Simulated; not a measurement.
Species: Rg9+. Configuration: [Hg] 5f14 6p(1/2: 2, 3/2: 3) 6d(3/2: 3, 5/2: 0) (not the ground configuration). All-electron calculation, Dirac Kohn-Sham, PBE, spin-unpolarised, spherical densities, finite nucleus; Fermi nuclear charge, rms radius 6.05 fm (estimated from 0.836 A^(1/3) + 0.57 fm). Program: a radial shooting solver on a logarithmic mesh with Libxc functionals.

Normalised radial functions P(r) = r R(r) (large component), r in bohr:

r	6p1/2	5f7/2	6p3/2
0.0004514	0.0240	0.0000	0.0008
0.0006069	0.0301	0.0000	0.0013
0.0008095	0.0373	0.0000	0.0022
0.001088	0.0465	0.0000	0.0037
0.001452	0.0576	0.0000	0.0061
0.001952	0.0722	0.0000	0.0103
0.002603	0.0902	0.0000	0.0167
0.0035	0.1135	0.0000	0.0273
0.004668	0.1418	0.0000	0.0431
0.006275	0.1763	0.0001	0.0673
0.00837	0.2132	0.0002	0.1004
0.01125	0.2480	0.0007	0.1443
0.01501	0.2661	0.0020	0.1921
0.02018	0.2467	0.0056	0.2320
0.02713	0.1620	0.0150	0.2353
0.03618	0.0030	0.0372	0.1682
0.04865	-0.2074	0.0876	0.0068
0.06489	-0.3519	0.1845	-0.1999
0.08724	-0.2776	0.3514	-0.3233
0.1164	0.0659	0.5629	-0.1899
0.1564	0.4455	0.7323	0.1916
0.2086	0.3837	0.6716	0.4427
0.2805	-0.2283	0.2246	0.1597
0.3741	-0.6947	-0.4965	-0.4434
0.503	-0.2829	-1.1398	-0.5787
0.6709	0.6810	-1.2987	0.0994
0.902	1.2228	-0.9911	0.9277
1.213	0.9556	-0.5277	1.0964
1.617	0.4226	-0.1945	0.6776
2.175	0.0967	-0.0421	0.2238
2.9	0.0107	-0.0049	0.0377
3.9	0.0004	-0.0002	0.0023

6p1/2: eigenvalue -217.48 eV, 4 radial nodes at r = 0.0363, 0.111, 0.255, 0.550 bohr, <r> = 0.995 bohr, 90 % of the charge inside 1.40 bohr. 5f7/2: eigenvalue -191.82 eV, 1 radial node at r = 0.309 bohr, <r> = 0.728 bohr, 90 % of the charge inside 1.09 bohr. 6p3/2: eigenvalue -173.28 eV, 4 radial nodes at r = 0.0491, 0.136, 0.303, 0.650 bohr, <r> = 1.18 bohr, 90 % of the charge inside 1.66 bohr.

Run time: the run behind this took 0.24 s (wall time) on one thread (processor not recorded).
